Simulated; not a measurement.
Reaction (β-hydride elimination): `C[O][In]([OH])[OH]` → `[OH][InH][OH]` + `C=O`

Isolated molecules relaxed with PBE0-D4/def2-TZVP; ΔE leaves out vibrations. CBS: MP2 limit from def2 TZ/QZ plus the TZ coupled-cluster correction, frozen cores. This one scheme is used for every species. Functionals use def2-TZVPP. B3LYP here is the variant with VWN-RPA as its local correlation; programs differ in this. Elements past krypton have def2 core potentials. For In outer-core shells are correlated without core-valence functions, which leaves a few kJ/mol of doubt a bond. One conformer a species, not always the lowest.

(1) Is it downhill or uphill in electronic energy at CCSD(T)/CBS, and by how much? (Best estimate.)

(2) What do these levels give: r2SCAN-D4, PBE0-D4, B3LYP-D4, ωB97X-V, r2SCAN, PBE0, B3LYP, HF/def2-TZVPP, MP2/def2-TZVPP, CCSD/def2-TZVPP, MP2/def2-QZVPP, SCS-MP2/def2-QZVPP? (Best estimate.)

Largest T1 diagnostic among the species: 0.017.

Answers

(1) The calculation gave: Uphill: ΔE = +117.5 kJ/mol.

(2) Computed: r2SCAN-D4 115.5, PBE0-D4 116.3, B3LYP-D4 103.6, ωB97X-V 113.3, r2SCAN 113.7, PBE0 111.0, B3LYP 94.0, HF/def2-TZVPP 84.5, MP2/def2-TZVPP 118.0, CCSD/def2-TZVPP 105.9, MP2/def2-QZVPP 123.7, SCS-MP2/def2-QZVPP 113.0 kJ/mol.

In def2-TZVPP, CCSD(T) changes the Hartree–Fock value by +23.6 kJ/mol (the triples alone add +2.1 kJ/mol) and MP2 changes it by +33.6 kJ/mol. From PBE to PBE0 (25 % exact exchange), in def2-TZVPP and without D4, ΔE moves by +7.0 kJ/mol.

Wall-clock times of runs on species here (4 to 10 atoms): PBE0-D4/def2-TZVPP single point (3 runs), 0.35 to 4 s each; PBE0-D4/def2-TZVP vibrational analysis (2 runs), 4 s to 1.7 min each. They ran on 2 threads of AMD EPYC 7R13 (where recorded). Some hosts were shared, so the times are rough. The program was a development build.
